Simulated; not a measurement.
`Sc1cc2sc(-c3cc4sc(-c5cc6sc(S)cc6s5)cc4s3)cc2s1` with charge +1. Charge 1, multiplicity 2. Geometry PBE-D4/def2-SVP, that of the neutral singlet; atoms count from 1.

```xyz
34

S    -0.7244    3.1668   -9.6114
C    -0.6180    2.5238   -7.9744
C     0.5230    2.4725   -7.1814
C     0.2223    2.0081   -5.8738
S     1.1567    1.6855   -4.4394
C    -0.2835    1.1339   -3.5724
C    -0.1697    0.6991   -2.2027
C     0.9586    0.7064   -1.3799
C     0.6706    0.2000   -0.0906
S     1.5901   -0.0540    1.3662
C     0.1692   -0.6973    2.2032
C     0.2831   -1.1322    3.5728
C     1.4259   -1.1917    4.3715
C     1.1372   -1.6927    5.6657
S     2.0691   -2.0188    7.1004
C     0.6190   -2.5257    7.9737
S     0.7259   -3.1706    9.6098
C    -0.5219   -2.4756    7.1805
C    -0.2218   -2.0092    5.8734
S    -1.1563   -1.6869    4.4390
C    -0.9592   -0.7044    1.3804
C    -0.6713   -0.1978    0.0911
S    -1.5907    0.0560   -1.3657
C    -1.4263    1.1944   -4.3709
C    -1.1372    1.6940   -5.6655
S    -2.0689    2.0203   -7.1004
H    -1.1110    2.0109  -10.2320
H     1.5188    2.7488   -7.5495
H     1.9383    1.0723   -1.7139
H     2.4205   -0.8946    4.0139
H     1.1089   -2.0148   10.2327
H    -1.5170   -2.7544    7.5484
H    -1.9389   -1.0706    1.7141
H    -2.4211    0.8985   -4.0130
```

Single mean-field runs in def2-TZVP are fitted with def2-universal-jkfit.

(1) Estimate the Mulliken populations of the heavy atoms from the PBE0/def2-TZVP orbitals of the program.

(2) Where does the spin sit?

(3) And the Mayer bond orders between heavy atoms (over 0.3)?

Results:

(1) 
| atom | charge (e) | spin (α − β) |
| --- | --- | --- |
| S1 | -0.12 | 0.01 |
| C2 | 0.03 | 0.13 |
| C3 | -0.28 | -0.05 |
| C4 | 0.08 | 0.10 |
| S5 | 0.06 | -0.02 |
| C6 | 0.10 | 0.02 |
| C7 | 0.16 | 0.13 |
| C8 | -0.33 | 0.01 |
| C9 | 0.12 | 0.08 |
| S10 | 0.07 | -0.03 |
| C11 | 0.16 | 0.13 |
| C12 | 0.10 | 0.02 |
| C13 | -0.28 | 0.10 |
| C14 | 0.08 | 0.00 |
| S15 | 0.11 | -0.01 |
| C16 | 0.03 | 0.13 |
| S17 | -0.12 | 0.01 |
| C18 | -0.28 | -0.05 |
| C19 | 0.08 | 0.10 |
| S20 | 0.06 | -0.02 |
| C21 | -0.33 | 0.01 |
| C22 | 0.12 | 0.08 |
| S23 | 0.07 | -0.03 |
| C24 | -0.28 | 0.10 |
| C25 | 0.08 | 0.00 |
| S26 | 0.11 | -0.01 |
Mulliken values depend strongly on the basis.

(2) Summed by element: S -0.09, C 1.08, H 0.01, of 1 unpaired in all. Largest on single atoms: C2 0.13, C16 0.13, C11 0.13.

(3) S1–C2 1.13 (1.76 Å); C2–C3 1.56 (1.39 Å); C2–S26 1.19 (1.77 Å); C3–C4 1.23 (1.42 Å); C4–S5 1.23 (1.74 Å); C4–C25 1.29 (1.41 Å); S5–C6 1.22 (1.77 Å); C6–C7 1.07 (1.44 Å); C6–C24 1.40 (1.40 Å); C7–C8 1.39 (1.40 Å); C7–S23 1.22 (1.77 Å); C8–C9 1.34 (1.41 Å); C9–S10 1.22 (1.74 Å); C9–C22 1.23 (1.41 Å); S10–C11 1.22 (1.77 Å); C11–C12 1.07 (1.44 Å); C11–C21 1.39 (1.40 Å); C12–C13 1.40 (1.40 Å); C12–S20 1.22 (1.77 Å); C13–C14 1.33 (1.42 Å); C14–S15 1.21 (1.74 Å); C14–C19 1.29 (1.41 Å); S15–C16 1.19 (1.77 Å); C16–S17 1.13 (1.76 Å); C16–C18 1.56 (1.39 Å); C18–C19 1.23 (1.42 Å); C19–S20 1.23 (1.74 Å); C21–C22 1.34 (1.41 Å); C22–S23 1.22 (1.74 Å); C24–C25 1.33 (1.42 Å); C25–S26 1.21 (1.74 Å).
